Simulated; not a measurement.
Program: an electronic-structure code.

Input:

```yaml
crystal:
  lattice:
    - [7.67918, 0.0, 0.0]
    - [0.0, 15.358359, 0.0]
    - [0.0, 0.0, 18.2555]
  atoms:
    - { symbol: H, position: [0.409392, 0.0, 0.054778] }
    - { symbol: H, position: [0.090608, 0.0, 0.054778] }
    - { symbol: H, position: [0.909392, 0.0, 0.054778] }
    - { symbol: H, position: [0.590608, 0.0, 0.054778] }
    - { symbol: H, position: [0.409392, 0.25, 0.054778] }
    - { symbol: H, position: [0.090608, 0.25, 0.054778] }
    - { symbol: H, position: [0.909392, 0.25, 0.054778] }
    - { symbol: H, position: [0.590608, 0.25, 0.054778] }
    - { symbol: H, position: [0.409392, 0.5, 0.054778] }
    - { symbol: H, position: [0.090608, 0.5, 0.054778] }
    - { symbol: H, position: [0.909392, 0.5, 0.054778] }
    - { symbol: H, position: [0.590608, 0.5, 0.054778] }
    - { symbol: H, position: [0.409392, 0.75, 0.054778] }
    - { symbol: H, position: [0.090608, 0.75, 0.054778] }
    - { symbol: H, position: [0.909392, 0.75, 0.054778] }
    - { symbol: H, position: [0.590608, 0.75, 0.054778] }
    - { symbol: Si, position: [0.25, 0.0, 0.1021884] }
    - { symbol: Si, position: [0.75, 0.0, 0.1021884] }
    - { symbol: Si, position: [0.25, 0.25, 0.1021884] }
    - { symbol: Si, position: [0.75, 0.25, 0.1021884] }
    - { symbol: Si, position: [0.25, 0.5, 0.1021884] }
    - { symbol: Si, position: [0.75, 0.5, 0.1021884] }
    - { symbol: Si, position: [0.25, 0.75, 0.1021884] }
    - { symbol: Si, position: [0.75, 0.75, 0.1021884] }
    - { symbol: Si, position: [0.25675617, 0.12560839, 0.17546846] }
    - { symbol: Si, position: [0.74960908, 0.12515108, 0.17450736] }
    - { symbol: Si, position: [0.24651948, 0.37495119, 0.17639121] }
    - { symbol: Si, position: [0.75163584, 0.37500163, 0.17740808] }
    - { symbol: Si, position: [0.25529317, 0.62446657, 0.17525266] }
    - { symbol: Si, position: [0.74892291, 0.62476312, 0.17459425] }
    - { symbol: Si, position: [0.24639484, 0.87496325, 0.17780604] }
    - { symbol: Si, position: [0.74769918, 0.8749896, 0.18073373] }
    - { symbol: Si, position: [0.00250304, 0.12316135, 0.24474215] }
    - { symbol: Si, position: [0.50801302, 0.12724606, 0.2528187] }
    - { symbol: Si, position: [0.00096912, 0.37470371, 0.25520348] }
    - { symbol: Si, position: [0.49702566, 0.37486956, 0.2494081] }
    - { symbol: Si, position: [0.00164254, 0.6268208, 0.24511689] }
    - { symbol: Si, position: [0.50582879, 0.62293572, 0.25226752] }
    - { symbol: Si, position: [0.00086487, 0.87504317, 0.25665198] }
    - { symbol: Si, position: [0.49155826, 0.87492922, 0.25602628] }
    - { symbol: Si, position: [0.01888946, 0.00513559, 0.32697497] }
    - { symbol: Si, position: [0.46632961, 0.00305897, 0.3289792] }
    - { symbol: Si, position: [-0.00011569, 0.2438622, 0.3241793] }
    - { symbol: Si, position: [0.48087944, 0.25942713, 0.33470269] }
    - { symbol: Si, position: [0.00044194, 0.50558032, 0.32403034] }
    - { symbol: Si, position: [0.48247554, 0.49200793, 0.33328787] }
    - { symbol: Si, position: [0.01910148, 0.74507636, 0.32725152] }
    - { symbol: Si, position: [0.46690571, 0.74670713, 0.32902784] }
    - { symbol: Si, position: [0.24066399, 0.03346076, 0.41640969] }
    - { symbol: Si, position: [0.74099326, 0.04710969, 0.36217306] }
    - { symbol: Si, position: [0.23915795, 0.18850054, 0.38989807] }
    - { symbol: Si, position: [0.7383987, 0.19547329, 0.36953001] }
    - { symbol: Si, position: [0.24014482, 0.56119927, 0.38936166] }
    - { symbol: Si, position: [0.74013663, 0.55417793, 0.37014977] }
    - { symbol: Si, position: [0.24135808, 0.71626771, 0.416579] }
    - { symbol: Si, position: [0.74167321, 0.70268222, 0.36255117] }
    - { symbol: Al, position: [0.43998985, 0.37450618, 0.44654393] }
    - { symbol: Cl, position: [0.24602057, 0.48825454, 0.49652555] }
    - { symbol: Cl, position: [0.2474449, 0.26051481, 0.4975029] }
    - { symbol: Cl, position: [0.65113225, 0.37638925, 0.52397836] }
basis:
  ecutwfc: 420.0
kpoints:
  mp_grid: { grid: [2, 1, 1] }
hamiltonian:
  xc: pbe
  pseudopotentials: { kind: paw, paw: { folder: soft_1 } }
scf:
  occupations: { method: fermi_dirac, width: 0.02 }
  lower_state_search: "off"
  max_iter: 53
neb:
  images: 3
  f_tol: 0.05
  max_iterations: 8
  order_check: false
  constraints:
    - { sites: [0, 1, 2, 3, 4, 5, 6, 7, 8, 9, 10, 11, 12, 13, 14, 15, 16, 17, 18, 19, 20, 21, 22, 23] }
  final_atoms:
    - { symbol: Cl, position: [0.24475903, 0.46227361, 0.60833332] }
    - { symbol: Cl, position: [0.24977457, 0.29369452, 0.48871178] }
    - { symbol: Cl, position: [-0.25063432, 0.23541274, 0.49916927] }
    - { symbol: Al, position: [0.24830345, 0.44506068, 0.49398525] }
    - { symbol: Si, position: [0.75027765, 0.68355397, 0.36470727] }
    - { symbol: Si, position: [0.25024654, 0.70377876, 0.41526031] }
    - { symbol: Si, position: [0.75044402, 0.53840491, 0.4035345] }
    - { symbol: Si, position: [0.25032131, 0.5438669, 0.38948109] }
    - { symbol: Si, position: [0.75065014, 0.20445007, 0.38750715] }
    - { symbol: Si, position: [0.25066162, 0.19923731, 0.38241249] }
    - { symbol: Si, position: [0.75306048, 0.05127557, 0.3651624] }
    - { symbol: Si, position: [0.25324891, 0.04352882, 0.41675875] }
    - { symbol: Si, position: [0.48097048, 0.74114772, 0.331047] }
    - { symbol: Si, position: [0.01962578, 0.74110848, 0.33102817] }
    - { symbol: Si, position: [0.50941247, 0.50705585, 0.32641244] }
    - { symbol: Si, position: [-0.00869561, 0.50713379, 0.32630264] }
    - { symbol: Si, position: [0.50141779, 0.24746901, 0.32235314] }
    - { symbol: Si, position: [-0.00050283, 0.24770264, 0.32253765] }
    - { symbol: Si, position: [0.48049415, 0.00418603, 0.32935019] }
    - { symbol: Si, position: [0.02536452, 0.00373348, 0.33024396] }
    - { symbol: Si, position: [0.49677473, 0.87211099, 0.25902595] }
    - { symbol: Si, position: [0.00430074, 0.87216359, 0.25915217] }
    - { symbol: Si, position: [0.49888502, 0.62460936, 0.24554691] }
    - { symbol: Si, position: [0.00143278, 0.62465229, 0.24545431] }
    - { symbol: Si, position: [0.50110071, 0.37867182, 0.25479563] }
    - { symbol: Si, position: [-0.00047649, 0.37872859, 0.2547345] }
    - { symbol: Si, position: [0.50057412, 0.12360033, 0.24610601] }
    - { symbol: Si, position: [-0.00405274, 0.12348438, 0.24672204] }
    - { symbol: Si, position: [0.750414, 0.87486523, 0.18191153] }
    - { symbol: Si, position: [0.25038138, 0.87443556, 0.17962678] }
    - { symbol: Si, position: [0.75008107, 0.62496428, 0.17386832] }
    - { symbol: Si, position: [0.25018609, 0.62542114, 0.17272137] }
    - { symbol: Si, position: [0.75022981, 0.37504606, 0.17799335] }
    - { symbol: Si, position: [0.25030159, 0.37550898, 0.17873811] }
    - { symbol: Si, position: [0.74862348, 0.12489909, 0.17283708] }
    - { symbol: Si, position: [0.24826981, 0.12458481, 0.1737444] }
    - { symbol: Si, position: [0.74999997, 0.75000001, 0.10218838] }
    - { symbol: Si, position: [0.24999999, 0.75000001, 0.10218838] }
    - { symbol: Si, position: [0.74999997, 0.50000001, 0.10218838] }
    - { symbol: Si, position: [0.24999999, 0.50000001, 0.10218838] }
    - { symbol: Si, position: [0.74999997, 0.25, 0.10218838] }
    - { symbol: Si, position: [0.24999999, 0.25, 0.10218838] }
    - { symbol: Si, position: [0.74999997, 0.0, 0.10218838] }
    - { symbol: Si, position: [0.24999999, 0.0, 0.10218838] }
    - { symbol: H, position: [0.59060795, 0.75000001, 0.05477801] }
    - { symbol: H, position: [0.90939198, 0.75000001, 0.05477801] }
    - { symbol: H, position: [0.09060797, 0.75000001, 0.05477801] }
    - { symbol: H, position: [0.40939201, 0.75000001, 0.05477801] }
    - { symbol: H, position: [0.59060795, 0.50000001, 0.05477801] }
    - { symbol: H, position: [0.90939198, 0.50000001, 0.05477801] }
    - { symbol: H, position: [0.09060797, 0.50000001, 0.05477801] }
    - { symbol: H, position: [0.40939201, 0.50000001, 0.05477801] }
    - { symbol: H, position: [0.59060795, 0.25, 0.05477801] }
    - { symbol: H, position: [0.90939198, 0.25, 0.05477801] }
    - { symbol: H, position: [0.09060797, 0.25, 0.05477801] }
    - { symbol: H, position: [0.40939201, 0.25, 0.05477801] }
    - { symbol: H, position: [0.59060795, 0.0, 0.05477801] }
    - { symbol: H, position: [0.90939198, 0.0, 0.05477801] }
    - { symbol: H, position: [0.09060797, 0.0, 0.05477801] }
    - { symbol: H, position: [0.40939201, 0.0, 0.05477801] }
```

Run as:

```bash
$ dft run input.yaml --threads 4 --pin off --max-ram 10240MiB --backend cpu --events-out ev --progress --plain --runs-dir out
```

Does this input run?

The input was rejected before any iteration.

```
Error: 56 input errors — fix all and re-run
  1. invalid value for `neb.final_atoms`: atom 0 is Cl but atom 0 of crystal.atoms is H — the final endpoint must list the same atoms in the same order
  2. invalid value for `neb.final_atoms`: atom 1 is Cl but atom 1 of crystal.atoms is H — the final endpoint must list the same atoms in the same order
  3. invalid value for `neb.final_atoms`: atom 2 is Cl but atom 2 of crystal.atoms is H — the final endpoint must list the same atoms in the same order
  4. invalid value for `neb.final_atoms`: atom 3 is Al but atom 3 of crystal.atoms is H — the final endpoint must list the same atoms in the same order
  5. invalid value for `neb.final_atoms`: atom 4 is Si but atom 4 of crystal.atoms is H — the final endpoint must list the same atoms in the same order
  6. invalid value for `neb.final_atoms`: atom 5 is Si but atom 5 of crystal.atoms is H — the final endpoint must list the same atoms in the same order
  7. invalid value for `neb.final_atoms`: atom 6 is Si but atom 6 of crystal.atoms is H — the final endpoint must list the same atoms in the same order
[...]
 54. invalid value for `neb.final_atoms`: atom 57 is H but atom 57 of crystal.atoms is Cl — the final endpoint must list the same atoms in the same order
 55. invalid value for `neb.final_atoms`: atom 58 is H but atom 58 of crystal.atoms is Cl — the final endpoint must list the same atoms in the same order
 56. invalid value for `neb.final_atoms`: atom 59 is H but atom 59 of crystal.atoms is Cl — the final endpoint must list the same atoms in the same order
```

Timing: the PBE path search behind this (60 atoms in its input) lasted 0.02 s of wall time on 4 threads of Arm Neoverse V2. The host was shared, so the time is rough. The program was a development build.
